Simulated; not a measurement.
The numbers below are computed, except where a source is named.
Effect of the nuclear size on neutral einsteinium, [Rn] 5f11 7s2. Level of theory: Dirac Kohn-Sham, LDA (Slater exchange, Perdew-Wang correlation), spin-unpolarised, spherical densities, finite nucleus; open shells fill j = l - 1/2 first; Fermi nuclear charge, rms radius 5.85 fm (a radial shooting solver on a logarithmic mesh with Libxc functionals). The rms radius is varied about that value; shifts are against it.

rms radius (fm)  total energy shift (eV)  density at nucleus (e/bohr^3)  1s1/2 shift (meV)  2s1/2 shift (meV)  6s1/2 shift (meV)  6p1/2 shift (meV)  7s1/2 shift (meV)  5f7/2 shift (meV)  7p1/2 (empty) shift (meV)
4.8676                              -225                      1.262e+07             -85000             -15500              -51.8             -0.091              -2.32               7.30                       1.51
5.3532                              -115                      1.184e+07             -43700              -7950              -26.6             -0.052              -1.19               3.75                      0.773
5.8505                                 0                      1.115e+07              0.000              0.000              0.000              0.000              0.000              0.000                      0.000
6.3185                               112                      1.059e+07              42200               7690               25.7              0.060               1.15              -3.62                     -0.747
6.5233                               161                      1.036e+07              61100              11100               37.1              0.090               1.66              -5.24                      -1.08

Slopes of the eigenvalues against <r^2> in GHz/fm^2, as finite differences over the two radii next to the reference (eigenvalue slopes, not the field-shift constants of lines): 1s1/2 1840000, 2s1/2 336000, 6s1/2 1120, 6p1/2 2.41, 7s1/2 50.2, 5f7/2 -158, 7p1/2 (empty) -32.6.

Time and hardware: 5 timed runs behind this took 0.17 to 0.25 s of wall time each (median 0.19 s), on one thread (processor not recorded).
